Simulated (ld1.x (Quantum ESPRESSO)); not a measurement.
H (Z = 1) PAW: all-electron and pseudo phase curves

hydrogen (H), PAW, made with ld1.x (Quantum ESPRESSO) 7.5 (PBE, scalar-relativistic). Core none, reference 1s1. Waves: 1s (bound): rcut 0.70, rcutus 0.85 bohr; 1s channel at -0.05 Ry: rcut 0.70, rcutus 0.85 bohr; 2p channel at 0.1 Ry: rcut 0.60, rcutus 0.80 bohr. Local part: all-electron potential smoothed inside 0.60 bohr (lloc = -1). Core correction: none. Augmentation charge: BESSEL, radius 0.45 bohr.

The phase is arctan(r·u′/u) with u = r·R(r), unwrapped; energies in Ry, scanned from -2 to 5 Ry. A pole is an energy at which the radial function vanishes at the test radius. The pseudo phase is shifted by a multiple of π to meet the all-electron one at the reference energy, and phase errors are pseudo minus all-electron; the curves can meet again beyond the range given. Levels narrower than the energy grid can be missing from the lists of poles.

```json
{"channel": "s", "radius (bohr)": "0.94", "reference energy (Ry)": "-0.48", "poles, all-electron": "none", "poles, pseudo": "none", "unbroken range about the reference energy with phases within 0.05 rad": "the whole range", "phase error 1 Ry above the reference energy (rad)": "-0.000"}
{"channel": "p", "radius (bohr)": "0.94", "reference energy (Ry)": "0.10", "poles, all-electron": "none", "poles, pseudo": "none", "unbroken range about the reference energy with phases within 0.05 rad": "the whole range", "phase error 1 Ry above the reference energy (rad)": "+0.000"}
```

Phases in the p channel:

```json
{"E (Ry)": "-2.00", "all-electron": "1.107", "pseudo": "1.107"}
{"E (Ry)": "-1.52", "all-electron": "1.088", "pseudo": "1.088"}
{"E (Ry)": "-1.04", "all-electron": "1.068", "pseudo": "1.068"}
{"E (Ry)": "-0.56", "all-electron": "1.045", "pseudo": "1.045"}
{"E (Ry)": "-0.08", "all-electron": "1.020", "pseudo": "1.020"}
{"E (Ry)": "0.40", "all-electron": "0.991", "pseudo": "0.991"}
{"E (Ry)": "0.88", "all-electron": "0.959", "pseudo": "0.959"}
{"E (Ry)": "1.36", "all-electron": "0.922", "pseudo": "0.922"}
{"E (Ry)": "1.84", "all-electron": "0.879", "pseudo": "0.880"}
{"E (Ry)": "2.32", "all-electron": "0.831", "pseudo": "0.831"}
{"E (Ry)": "2.80", "all-electron": "0.774", "pseudo": "0.774"}
{"E (Ry)": "3.28", "all-electron": "0.707", "pseudo": "0.708"}
{"E (Ry)": "3.76", "all-electron": "0.629", "pseudo": "0.630"}
{"E (Ry)": "4.24", "all-electron": "0.536", "pseudo": "0.538"}
{"E (Ry)": "4.72", "all-electron": "0.428", "pseudo": "0.430"}
```

Cost: the calculation behind this needed 0.4 s (wall time) on one thread (processor not recorded).
